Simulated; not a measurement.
A structure relaxed at PBE-D4/def2-SVP, charge 0, singlet:

Cartesian coordinates in Å:
```
C -0.253 -1.739 -3.072
C -1.578 -2.489 -2.954
C -1.219 0.618 -1.728
C -1.444 1.273 -3.092
C 1.669 0.246 -2.157
C 2.966 -0.497 -1.831
C 0.492 0.076 3.506
C 1.974 -0.255 3.670
C 0.888 1.666 1.136
C 0.837 2.925 2.005
C -1.819 0.788 1.886
C -2.845 -0.337 2.040
I -0.185 -3.249 2.614
I 1.232 -3.916 -0.755
P 0.137 -0.660 -1.615
P -0.067 0.180 1.740
Pd 0.251 -1.716 0.445
H -0.227 -1.084 -3.969
H 0.590 -2.455 -3.147
H -2.448 -1.805 -2.875
H -1.737 -3.127 -3.846
H -1.571 -3.151 -2.065
H -0.994 1.389 -0.964
H -2.138 0.106 -1.372
H -0.526 1.761 -3.478
H -1.785 0.543 -3.853
H -2.226 2.056 -3.019
H 1.577 0.440 -3.247
H 1.648 1.238 -1.657
H 3.000 -1.497 -2.306
H 3.844 0.085 -2.178
H 3.064 -0.669 -0.739
H 0.229 1.045 3.980
H -0.132 -0.714 3.970
H 2.633 0.514 3.218
H 2.233 -0.323 4.745
H 2.207 -1.233 3.207
H 0.519 1.889 0.116
H 1.933 1.312 1.005
H -0.202 3.274 2.173
H 1.304 2.765 2.997
H 1.387 3.754 1.515
H -1.861 1.492 2.745
H -2.028 1.387 0.975
H -2.646 -0.959 2.935
H -3.869 0.080 2.125
H -2.814 -1.026 1.171
```

Question: Give its formula, name or SMILES and point group.

Answer: cis-PdI2(PEt3)2 (C₁₂H₃₀I₂P₂Pd). Point group C2 (tolerance 0.1 Å).

Question: Summarise the bond lengths by kind (pairs closer than 1.2 times the sum of covalent radii, bridged metal pairs left out).

Answer: 6 × C–P 1.85 to 1.87 Å; 6 × C–C 1.53 Å; 2 × I–Pd 2.69 Å; 2 × P–Pd 2.32 Å; 30 × C–H 1.11 Å. The metal has 4 neighbours: I 2.69 Å, I 2.69 Å, P 2.32 Å, P 2.32 Å.

In the def2 sets I, Pd take a core potential; there is no spin–orbit coupling. Single mean-field runs in def2-SVP are fitted with def2-universal-jkfit. Another isomer (singlet) lies 0.56 eV lower at PBE0-D4/def2-TZVP; other spin states weren't run for this one.

Time and hardware: the PBE-D4/def2-SVP relaxation behind this (47 atoms in its input) took 47 s on one NVIDIA H100 GPU, with 4 threads of AMD EPYC 7R13. Command: `dft run in.yaml --threads 4 --pin off --events-out ev --progress --plain --max-ram 66560MiB --backend cuda --devices 0, --max-vram 37GiB`. The host and GPU were shared, and the program was a development build.
